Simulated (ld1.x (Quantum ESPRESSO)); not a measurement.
# Configuration tests for vanadium (PAW)

V, PAW, made with ld1.x (Quantum ESPRESSO) 7.5 (PBE, scalar-relativistic). Core [Ne], reference 3s2 3p6 3d3 4s2 4p0. Waves: 3s (bound): rcut 1.25, rcutus 1.65 bohr; 4s (bound): rcut 1.25, rcutus 1.65 bohr; 3p (bound): rcut 1.40, rcutus 1.70 bohr; 4p (bound, empty): rcut 1.40, rcutus 1.70 bohr; 3d (bound): rcut 1.05, rcutus 1.30 bohr; 3d channel at 1.95 Ry: rcut 1.05, rcutus 1.30 bohr. Local part: all-electron potential smoothed inside 1.00 bohr (lloc = -2). Core correction: Bessel-smoothed model core inside 1.35 bohr. Augmentation charge: BESSEL, radius 0.80 bohr.

Energies are relative to the spin-unpolarised reference configuration 3s2 3p6 3d3 4s2 4p0; without spin polarisation the order of configurations can differ from experiment.

Its overlap operator is not positive definite in a basis up to 400 Ry (lowest eigenvalue p -0.65), so the file is unfit for use: the generalised eigenproblem breaks down once the basis is large enough, and its test numbers describe a broken file.

```json
{"valence configuration": "3s2 3p6 3d3 4s1 4p0", "charge": "+1", "ΔE all-electron (eV)": "7.735", "error AE − PS (meV)": "-0.5"}
{"valence configuration": "3s2 3p6 3d3 4s0 4p0", "charge": "+2", "ΔE all-electron (eV)": "22.031", "error AE − PS (meV)": "-1.2"}
{"valence configuration": "3s2 3p6 3d2 4s0 4p0", "charge": "+3", "ΔE all-electron (eV)": "50.928", "error AE − PS (meV)": "+16"}
{"valence configuration": "3s2 3p6 3d3 4s1 4p1", "charge": "0", "ΔE all-electron (eV)": "3.347", "error AE − PS (meV)": "0.0"}
{"valence configuration": "3s2 3p6 3d3 4s1.5 4p0", "charge": "+0.5", "ΔE all-electron (eV)": "3.092", "error AE − PS (meV)": "-0.2"}
{"valence configuration": "3s2 3p6 3d3 4s0 4p2", "charge": "0", "ΔE all-electron (eV)": "6.855", "error AE − PS (meV)": "+0.7"}
{"valence configuration": "3s2 3p6 3d2 4s2 4p1", "charge": "0", "ΔE all-electron (eV)": "5.778", "error AE − PS (meV)": "+26"}
```

Levels in the configuration 3s2 3p6 3d3 4s0 4p2:

```
level  all-electron (eV)  pseudo (eV)
   3s            -72.942      -72.946
   3p            -46.748      -46.745
   3d             -7.688       -7.687
   4p             -2.642       -2.642
```

The ghost test of this file was not conclusive.

Cost: the calculation behind this took 1.6 s of wall time on one thread (processor not recorded).
